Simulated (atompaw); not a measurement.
Logarithmic derivatives: oxygen (O), PAW (atompaw)

```json
{
 "Element": "oxygen",
 "Generator": "atompaw 4.2.0.5",
 "Type": "PAW",
 "Functional": "PBE",
 "Relativity": "scalar-relativistic",
 "Frozen core": "[He]",
 "Valence charge": "6",
 "Reference configuration": "2s2 2p4",
 "Partial waves": "2s (bound): rc 1.05 bohr; 2s channel at 2.55 Ry: rc 1.05 bohr; 2p (bound): rc 1.30 bohr; 2p channel at 0.05 Ry: rc 1.30 bohr",
 "Local potential": "troulliermartins scheme with l = 2 at 0 Ry, radius 1.10 bohr",
 "Core correction": "smooth core density matched at 1.00 bohr",
 "Augmentation charge": "besselshape compensation charge, radius 1.15 bohr; PAW radius 1.30 bohr; waves and projectors: custom polynom gramschmidtortho"
}
```

The phase is arctan(r·u′/u) with u = r·R(r), unwrapped; energies in Ry, scanned from -4 to 5 Ry. A pole is an energy at which the radial function vanishes at the test radius. The pseudo phase is shifted by a multiple of π to meet the all-electron one at the reference energy, and phase errors are pseudo minus all-electron; the curves can meet again beyond the range given. Levels narrower than the energy grid can be missing from the lists of poles.

Problem. For each channel, where are the poles, and over which energies does the pseudopotential scatter like the atom?

Solution.

| channel | radius (bohr) | reference energy (Ry) | poles, all-electron | poles, pseudo | unbroken range about the reference energy with phases within 0.05 rad | phase error 1 Ry above the reference energy (rad) |
| --- | --- | --- | --- | --- | --- | --- |
| s | 1.30 | -1.76 | 1.53 | 1.53 | the whole range | +0.000 |
| p | 1.30 | -0.66 | 1.96 | 1.96 | the whole range | +0.000 |

Phases in the p channel:

| E (Ry) | all-electron | pseudo |
| --- | --- | --- |
| -4.00 | 1.095 | 1.095 |
| -3.52 | 1.042 | 1.042 |
| -3.04 | 0.968 | 0.968 |
| -2.56 | 0.860 | 0.860 |
| -2.08 | 0.688 | 0.688 |
| -1.60 | 0.395 | 0.395 |
| -1.12 | -0.082 | -0.082 |
| -0.64 | -0.629 | -0.629 |
| -0.16 | -1.016 | -1.016 |
| 0.32 | -1.244 | -1.244 |
| 0.80 | -1.385 | -1.385 |
| 1.28 | -1.478 | -1.478 |
| 1.76 | -1.547 | -1.547 |
| 2.24 | -1.600 | -1.600 |
| 2.72 | -1.645 | -1.645 |
| 3.20 | -1.684 | -1.684 |
| 3.68 | -1.720 | -1.720 |
| 4.16 | -1.755 | -1.754 |
| 4.64 | -1.790 | -1.789 |

Run time: the atompaw run behind this took 1.1 s of wall time on one thread (processor not recorded).
